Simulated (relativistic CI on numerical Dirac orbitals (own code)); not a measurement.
**Electric-dipole lines of Fr XI**

Computed by Dirac-Coulomb-Breit CI, separate exchange-only KLI orbitals for each configuration, model QED, unscaled Slater integrals (own radial code, finite nucleus).

Configurations in the expansion (outside the closed core [Kr] 4d10 4f14): 5s2 5p6 5d9, 5s2 5p6 5d8 6s, 5s2 5p6 5d8 5f, 5s2 5p5 5d10, 5s2 5p6 5d8 6p, 5s2 5p6 5d8 5g, 5s2 5p6 5d7 6s 6p, 5s2 5p6 5d7 5f 6s, 5s 5p6 5d10, 5s2 5p6 5d8 6d, 5s2 5p5 5d9 5f, 5s2 5p6 5d8 7s, 5s2 5p6 5d8 7p, 5s2 5p6 5d8 6f, 5s2 5p5 5d9 5g, 5s2 5p5 5d9 6s, 5s 5p6 5d9 5f, 5s2 5p6 5d8 8p, 5s2 5p6 5d7 5g 6p, 5s2 5p6 5d8 7f, 5s2 5p6 5d8 8f, 5s2 5p5 5d9 6d, 5s2 5p5 5d9 7s, 5s 5p6 5d8 6s 6p, 5s2 5p6 5d7 6s2, 5s2 5p6 5d6 5f 6s2, 5s2 5p6 5d6 6s2 6p, 5s2 5p6 5d6 5g 6s2. Double excitations out of closed p, d and f shells are left out; levels of such configurations are missing from the list, as are those of other unlisted configurations, and high levels can miss mixing partners.

| λ vac (nm) | Lower | Upper | A (s⁻¹) | E lower (eV) | E upper (eV) |
| --- | --- | --- | --- | --- | --- |
| 10.196 | 5s2 5p6 5d9 2D_3/2 [2] | 5s2 5p5 5d10 2P°_1/2 [393] | 7.27e+11 | 5.325 | 126.920 |
| 11.624 | 5s2 5p6 5d9 2D_5/2 [1] | 5s2 5p6 5d8 5f 2D°_3/2 [198] | 3.67e+11 | 0.000 | 106.658 |
| 11.857 | 5s2 5p6 5d9 2D_5/2 [1] | 5s2 5p6 5d8 5f 2D°_3/2 [179] | 1.46e+12 | 0.000 | 104.565 |
| 12.164 | 5s2 5p6 5d9 2D_5/2 [1] | 5s2 5p6 5d8 5f 2F°_7/2 [165] | 1.80e+12 | 0.000 | 101.924 |
| 12.172 | 5s2 5p6 5d9 2D_3/2 [2] | 5s2 5p6 5d8 5f 2F°_5/2 [203] | 1.79e+12 | 5.325 | 107.182 |
| 12.235 | 5s2 5p6 5d9 2D_3/2 [2] | 5s2 5p6 5d8 5f 2D°_3/2 [198] | 1.43e+12 | 5.325 | 106.658 |
| 12.239 | 5s2 5p6 5d9 2D_5/2 [1] | 5s2 5p6 5d8 5f 2D°_5/2 [162] | 1.76e+12 | 0.000 | 101.305 |
| 12.493 | 5s2 5p6 5d9 2D_3/2 [2] | 5s2 5p6 5d8 5f 2D°_3/2 [179] | 3.37e+11 | 5.325 | 104.565 |
| 13.504 | 5s2 5p6 5d9 2D_3/2 [2] | 5s2 5p6 5d8 5f 2P°_1/2 [140] | 6.68e+11 | 5.325 | 97.136 |
| 16.503 | 5s2 5p6 5d8 6s 4F_9/2 [3] | 5s2 5p6 5d7 6s 6p 4D°_7/2 [298] | 5.65e+10 | 45.307 | 120.434 |
| 16.850 | 5s2 5p6 5d8 6s 4F_9/2 [3] | 5s2 5p6 5d7 6s 6p 4F°_9/2 [281] | 4.50e+10 | 45.307 | 118.887 |
| 17.025 | 5s2 5p6 5d9 2D_5/2 [1] | 5s2 5p6 5d8 6p 2D°_5/2 [35] | 4.09e+10 | 0.000 | 72.823 |
| 17.091 | 5s2 5p6 5d9 2D_5/2 [1] | 5s2 5p6 5d8 6p 2F°_7/2 [34] | 3.87e+10 | 0.000 | 72.543 |
| 34.648 | 5s2 5p6 5d8 6p 2G°_9/2 [20] | 5s2 5p6 5d8 6d 4G_9/2 [147] | 2.14e+10 | 62.993 | 98.777 |
| 34.651 | 5s2 5p6 5d8 6p 4G°_7/2 [24] | 5s2 5p6 5d8 6d 4H_9/2 [173] | 3.71e+10 | 67.715 | 103.496 |
| 34.896 | 5s2 5p6 5d8 6p 2H°_9/2 [29] | 5s2 5p6 5d8 6d 2I_11/2 [193] | 3.92e+10 | 70.517 | 106.047 |
| 34.907 | 5s2 5p6 5d8 6p 4D°_7/2 [19] | 5s2 5p6 5d8 6d 4P_5/2 [144] | 3.87e+10 | 62.475 | 97.993 |
| 34.944 | 5s2 5p6 5d8 6p 2G°_9/2 [20] | 5s2 5p6 5d8 6d 2H_11/2 [146] | 3.83e+10 | 62.993 | 98.474 |
| 44.027 | 5s2 5p6 5d8 6p 4G°_11/2 [32] | 5s2 5p6 5d8 6d 4H_13/2 [150] | 2.78e+10 | 71.601 | 99.762 |
| 44.033 | 5s2 5p6 5d8 6p 2H°_11/2 [56] | 5s2 5p6 5d8 6d 2I_13/2 [206] | 2.68e+10 | 79.264 | 107.421 |
| 44.112 | 5s2 5p6 5d8 6p 4G°_9/2 [42] | 5s2 5p6 5d8 6d 4H_11/2 [181] | 2.72e+10 | 76.823 | 104.929 |
| 44.270 | 5s2 5p6 5d8 6p 2F°_7/2 [38] | 5s2 5p6 5d8 6d 2G_9/2 [167] | 2.28e+10 | 74.211 | 102.218 |
| 44.675 | 5s2 5p6 5d8 6p 4F°_9/2 [33] | 5s2 5p6 5d8 6d 4G_11/2 [153] | 1.87e+10 | 72.416 | 100.168 |
| 45.737 | 5s2 5p6 5d8 6s 4F_9/2 [3] | 5s2 5p6 5d8 6p 4F°_9/2 [33] | 7.18e+09 | 45.307 | 72.416 |
| 46.238 | 5s2 5p6 5d8 6s 2D_5/2 [5] | 5s2 5p6 5d8 6p 2F°_7/2 [38] | 9.02e+09 | 47.397 | 74.211 |
| 47.154 | 5s2 5p6 5d8 6s 4F_9/2 [3] | 5s2 5p6 5d8 6p 4G°_11/2 [32] | 1.13e+10 | 45.307 | 71.601 |
| 47.256 | 5s2 5p6 5d8 6s 2F_7/2 [4] | 5s2 5p6 5d8 6p 2D°_5/2 [35] | 9.47e+09 | 46.586 | 72.823 |
| 47.690 | 5s2 5p6 5d8 6s 4F_7/2 [9] | 5s2 5p6 5d8 6p 4G°_9/2 [42] | 1.04e+10 | 50.825 | 76.823 |
| 47.766 | 5s2 5p6 5d8 6s 2F_7/2 [4] | 5s2 5p6 5d8 6p 2F°_7/2 [34] | 6.32e+09 | 46.586 | 72.543 |
| 48.692 | 5s2 5p6 5d8 6s 2G_9/2 [13] | 5s2 5p6 5d8 6p 2H°_11/2 [56] | 9.92e+09 | 53.801 | 79.264 |

Terms are leading LS components. Brackets give the number of a level in order of energy, since labels repeat. The list gives strong lines, with weight on those to low levels, without lines whose two gauges differ by over a factor of 2.5, among the lowest 400 of 4114 levels, so that lines to higher ones, which can be the strongest, are missing. Levels whose partners in the same complex of configurations lie outside the list can be far off, and so can their lines. Rates are taken at the computed energies, electric ones in the length gauge.

At this charge transitions that keep the count of f electrons are usually good to a few per cent. Terms inside the open d or f shell come out 10 to 20 % too wide with unscaled integrals. Levels and lines within the n = 5 or 6 shells can be off by up to 10 % or somewhat more, and those that change n by about 2 %, since core polarisation is missing. Levels that differ in their count of f electrons can be misplaced by several ten thousand cm⁻¹, since the correlation energy of f electrons is missing or only estimated; rates across such gaps can be off by orders of magnitude.

LS names give the leading component of a level, which can be under half, so a name can repeat, a term be missing and a line seem to break the LS rules.

Time and hardware: the calculation behind this took 7 s (wall time) on one thread of Intel Xeon Platinum 8488C (Sapphire Rapids). The host was shared, so the time is rough.
